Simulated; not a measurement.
Program: an electronic-structure code.

The input (input.yaml):

```yaml
crystal:
  periodic: [false, false, false]
  atoms:
    - { symbol: W, position_ang: [0.026, 0.089651, -0.025703] }
    - { symbol: H, position_ang: [0.193879, -0.099748, 1.678019] }
    - { symbol: F, position_ang: [1.892181, 0.136497, 0.196461] }
    - { symbol: Cl, position_ang: [0.016211, 2.345038, 0.310031] }
    - { symbol: Cl, position_ang: [-2.234352, 0.062026, 0.273565] }
    - { symbol: F, position_ang: [0.000756, -1.780011, 0.167426] }
    - { symbol: Cl, position_ang: [0.176, 0.189651, -0.025703] }
basis:
  gaussian: { orbitals: def2-SVP }
hamiltonian:
  xc: pbe
neb:
  order_check: false
  images: 7
  f_tol: 0.05
  max_iterations: 8
  final_atoms:
    - { symbol: W, position_ang: [-0.44139188, 0.05701072, -0.12338686] }
    - { symbol: H, position_ang: [1.43941621, 0.01333773, 1.32108142] }
    - { symbol: F, position_ang: [1.89167877, -0.10057376, 0.47437259] }
    - { symbol: Cl, position_ang: [-0.24900702, 2.27885393, 0.33751843] }
    - { symbol: Cl, position_ang: [-2.70659972, 0.03514958, -0.00936874] }
    - { symbol: F, position_ang: [-0.32738416, -1.72685543, 0.39234493] }
    - { symbol: Cl, position_ang: [0.66278779, -0.01692077, -2.12296277] }
  initial_path: idpp
```

Launched with:

```bash
$ dft run input.yaml --threads 4 --pin off --max-ram 5120MiB --backend cpu --events-out ev --progress --plain --runs-dir out
```

Question: What happens when this is run, and what is wrong with the input?

Answer: The last atom was typed 0.18 Å from the first. The program accepted the input, but its numbers aren't properties of this system. The calculation hadn't finished when its time ran out.

```
WARN: NEB end point (image 0): max|allowed force component| = 1.267e5 eV/Å (the criterion of neb.relax_end_points is 1.000e-2). That is over neb.f_tol: it is no minimum, so the barrier can be far off. Relax it first
NEB end point (image 8): max|allowed force component| = 2.848e-2 eV/Å (the criterion of neb.relax_end_points is 1.000e-2)
NEB iter   1: max|band force component| = 8.908e3 eV/Å  barrier→ = 0.0000 eV  barrier← = 16628.4547 eV  Δτ_max = 0.2000 Å  (1059 SCF iters)
NEB iter   2: max|band force component| = 4.330e3 eV/Å  barrier→ = 0.0000 eV  barrier← = 16628.4547 eV  Δτ_max = 0.1961 Å  (451 SCF iters)
NEB iter   3: max|band force component| = 1.515e3 eV/Å  barrier→ = 0.0000 eV  barrier← = 16628.4547 eV  Δτ_max = 0.1984 Å  (304 SCF iters)
NEB iter   4: max|band force component| = 1.370e3 eV/Å  barrier→ = 0.0000 eV  barrier← = 16628.4547 eV  Δτ_max = 0.1888 Å  (310 SCF iters)
Error: SIGTERM received: run cancelled behind 566 evaluations of the mean field
```

Timing: the PBE/def2-SVP path search behind this (7 atoms in its input) was stopped at its time limit after 90 s of wall time on 4 threads of Arm Neoverse V1, with a peak memory of 0.28 GiB. The host was shared, and the program was a development build.
